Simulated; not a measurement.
The numbers below are computed, except where a source is named.
All-electron atom: Np+ in [Rn] 5f3.5 6d0.5 7s1 7p1 (fractional occupations, a model configuration).

Level of theory: scalar-relativistic Kohn-Sham, BLYP, spin-unpolarised, spherical densities, point nucleus (a radial shooting solver on a logarithmic mesh with Libxc functionals).

Energy parts (eV):
| part | energy |
|---|---|
| total | -782822.26 |
| kinetic | 926378.97 |
| electron-nucleus | -1985733.94 |
| Hartree | 289648.59 |
| exchange-correlation | -13115.89 |

Orbitals (lengths in bohr, moments of r in powers of bohr; <r^-3> diverges for s and p1/2; r(max) is where P^2 peaks; r(90%) holds 90 % of the orbital's charge):
orbital  occ.  eigenvalue (eV)    r(max)      <r>  <r^-3>  r(90%)
1s          2        -119251.2  0.007952  0.01341       -  0.0249
2s          2        -22399.30   0.04745  0.05633       -  0.0881
2p          6        -18525.25   0.04071  0.05269   49800  0.0862
3s          2        -5684.725    0.1344   0.1454       -   0.214
3p          6        -4612.964    0.1376   0.1500   12130   0.224
3d         10        -3702.480    0.1125   0.1365    1334   0.211
4s          2        -1467.135    0.2992   0.3145       -   0.450
4p          6        -1117.441    0.3205   0.3394    3207   0.490
4d         10        -772.1005    0.3234   0.3520   322.0   0.520
4f         14        -407.9797    0.2804   0.3474   72.28   0.537
5s          2        -337.1899    0.6200   0.6522       -   0.920
5p          6        -228.4100    0.6898   0.7350   770.0    1.05
5d         10        -115.5851    0.7783   0.8603   63.35    1.25
5f        3.5         -14.5653     1.012    1.344   6.544    2.15
6s          2         -60.2594     1.312    1.425       -    2.02
6p          6         -33.7246     1.564    1.749   128.3    2.51
6d        0.5         -10.2247     2.208    2.707   5.402    4.09
7s          1         -11.1080     3.144    3.520       -    5.04
7p          1          -6.4650     4.143    4.664   15.30    6.71

The highest occupied level is 7p at -6.465 eV. Summed over all electrons, <r^2> = 93.10 bohr^2, which gives a Langevin (diamagnetic) susceptibility term of -73.7 x 10^-6 cm^3/mol. The density falls to 0.001 e/bohr^3 at r = 5.21 bohr.

Run time: the calculation behind this took 0.28 s on one thread (processor not recorded).
